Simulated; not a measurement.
Input:

Input:
```yaml
crystal:
  periodic: [false, false, false]
  atoms:
    - {symbol: In, position_ang: [-0.00000000, -0.00000000, -0.30797384]}
    - {symbol: F, position_ang: [0.00000000, 0.00000000, 1.67674645]}
basis:
  gaussian:
    orbitals: def2-TZVP
hamiltonian:
  xc: {name: HF}
magnetization: {spin_polarized: true, initial_magnetization: 2}
relax: {f_tol: 0.003, max_steps: 100}
```

Task: What final total energy does it print?

Result: -288.65481 Eh (HF/def2-TZVP). The basis has 81 functions.

This is an excited triplet: at this geometry the singlet lies 3.48 eV lower at CCSD(T)/CBS(def2-TZVPPD,def2-QZVPPD).
